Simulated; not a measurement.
The gradient vanishes at this geometry of WF5(OH) (point group Cs).

```xyz
8

W     -0.1559     0.4899    -0.0651
F     -1.1279     1.9909    -0.5250
F      1.3258     1.1795     0.7474
F      0.7534     0.4679    -1.7272
F     -1.0189     0.3375     1.6149
F     -1.2579    -0.8519    -0.7013
O      0.9979    -1.4192     0.4812
H      0.4834    -2.1946     0.1752
```
Charge 0, spin multiplicity 3.

Task: Minimum or saddle, according to PBE0/def2-TZVP with def2 ECPs, unrestricted?

Result: First-order saddle, 184i cm⁻¹. Vibrational wavenumbers (cm⁻¹): 184i, 26, 83, 143, 181, 184, 220, 232, 234, 245, 313, 621 (the lowest ones). The lowest imaginary mode moves mainly H8. Stepping along it and relaxing lowers the energy by 2.05 kcal/mol: the bonds are kept (that point against this one: another conformation or arrangement), and the point group is then Cs (minimum). At the final point <S²> = 2.00. Spin–orbit coupling is left out, which matters for heavy atoms. The multiplicity was held at 3, which is an excited state: WF5(OH) is a d⁰ W(VI) compound with a closed-shell singlet ground state, not computed here.
